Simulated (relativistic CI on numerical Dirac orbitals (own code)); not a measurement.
# U³⁺: 6s photoemission

Computed with this model: Dirac-Coulomb-Breit CI, orbitals from a KLI potential per configuration, model QED (radiative potential, 1s self-energy scaled to tabulated hydrogen-like ionisation energies), valence Slater integrals scaled by 0.8, multiplet model of photoemission in the sudden approximation; configurations [Rn] 5f3 → [Xe] 4f14 5d10 5f3 6s 6p6; 80 K; Lorentzian 2 eV and Gaussian 0.6 eV FWHM. Energies are those of the free ion, without screening or charge transfer. The energies are binding energies and can lie tens of eV above those of solids. Without intra-shell correlation the exchange splitting of an s hole comes out too large, often by half or more. S is read from ⟨S²⟩ = S(S + 1).

Computed curve for free ion, scaled to 100 at the maximum (points under 2 are left out and the grid is thinned):

```tsv
Energy (eV)	Intensity
70.0	2.1
70.4	2.3
70.8	2.5
71.4	3.0
71.8	3.3
72.2	3.8
72.6	4.3
73.2	5.4
73.6	6.4
74.0	7.6
74.4	9.3
75.0	13.0
75.4	16.8
75.8	22.5
76.2	31.2
76.6	44.7
77.2	75.9
77.6	95.5
78.0	99.4
78.4	86.4
79.0	63.1
79.4	56.4
79.8	55.3
80.2	55.4
80.8	48.1
81.2	37.7
81.6	27.6
82.0	20.1
82.4	14.9
83.0	10.2
83.4	8.1
83.8	6.7
84.2	5.6
84.8	4.4
85.2	3.8
85.6	3.4
86.0	3.0
86.6	2.5
87.0	2.3
87.4	2.0
```

The ground state has S = 1.40, and the centroid lies at 78.65 eV.
